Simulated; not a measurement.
The numbers below are computed, except where a source is named.
All-electron atom: He in 1s1.75 2s0.25 (fractional occupations, a model configuration). Code: a radial shooting solver on a logarithmic mesh with Libxc functionals. Model: non-relativistic Kohn-Sham, exchange-only LDA, spin-polarised, spherical densities, point nucleus; open shells are filled with parallel spins first.

Normalised radial functions P(r) = r R(r), r in bohr:

| r | 1s up |
|---|---|
| 0.05557 | 0.2437 |
| 0.07236 | 0.3069 |
| 0.09423 | 0.3827 |
| 0.1227 | 0.4710 |
| 0.161 | 0.5734 |
| 0.2097 | 0.6790 |
| 0.2731 | 0.7825 |
| 0.3556 | 0.8711 |
| 0.463 | 0.9287 |
| 0.6029 | 0.9382 |
| 0.785 | 0.8870 |
| 1.022 | 0.7725 |
| 1.331 | 0.6076 |
| 1.733 | 0.4208 |
| 2.257 | 0.2483 |
| 2.939 | 0.1201 |
| 3.857 | 0.0439 |
| 5.023 | 0.0120 |
| 6.54 | 0.0022 |
| 8.516 | 0.0002 |
| 11.09 | 0.0000 |
| 14.44 | 0.0000 |
| 18.8 | 0.0000 |
| 24.48 | 0.0000 |
| 31.88 | 0.0000 |
| 41.51 | 0.0000 |
| 54.05 | 0.0000 |
| 70.38 | 0.0000 |
| 91.65 | 0.0000 |

1s up: eigenvalue -18.845 eV, 0 radial nodes, <r> = 0.910 bohr, 90 % of the charge inside 1.66 bohr.

The run behind this took 0.08 s of wall time on one thread (processor not recorded).
